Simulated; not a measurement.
Reactions of GeH₁₄Si₅, SMILES `[SiH3][SiH2][SiH2][SiH2][GeH2][SiH3]`.

Calculated with an electronic-structure code (gas phase, PBE0-D4/def2-TZVP geometries, no zero-point term in ΔE). CCSD(T)/CBS adds triple-zeta CCSD(T) − MP2 to the extrapolated MP2 energy (def2 sets, frozen cores). This one scheme is used for every species. For Ge outer-core shells are correlated without core-valence functions, which leaves a few kJ/mol of doubt a bond. Scalar relativity is left out up to krypton. One conformer a species, not always the lowest.

Q: Order these by ΔE at CCSD(T)/CBS, lowest first. (Estimate.)
A. `[SiH3][SiH2][SiH2][SiH2][GeH2][SiH3]` + `[OH][GeH3]` → `[SiH3][SiH2][SiH2][SiH2][GeH3]` + `[OH][GeH2][SiH3]`
B. `[SiH3][SiH2][SiH2][SiH2][GeH2][SiH3]` + NH₃ → `N[SiH2][SiH2][SiH3]` + `[SiH3][GeH2][SiH3]`
C. `[SiH3][SiH2][SiH2][SiH2][GeH2][SiH3]` + `NCS` → `NCS[SiH3]` + `[SiH3][SiH2][SiH2][SiH2][GeH3]`

A: C (-28.2 kJ/mol), B (-14.2 kJ/mol), A (+13.4 kJ/mol).

Largest T1 diagnostic: 0.013, for `[SiH3][SiH2][SiH2][SiH2][GeH2][SiH3]`.

Wall times of runs on species here: PBE0-D4/def2-TZVP vibrational analysis (6 runs), 7.5 s to 2.2 min each. They ran on 2 to 4 threads of various AMD EPYC, Arm Neoverse and Intel Xeon processors (where recorded). Some shared hosts; development build.
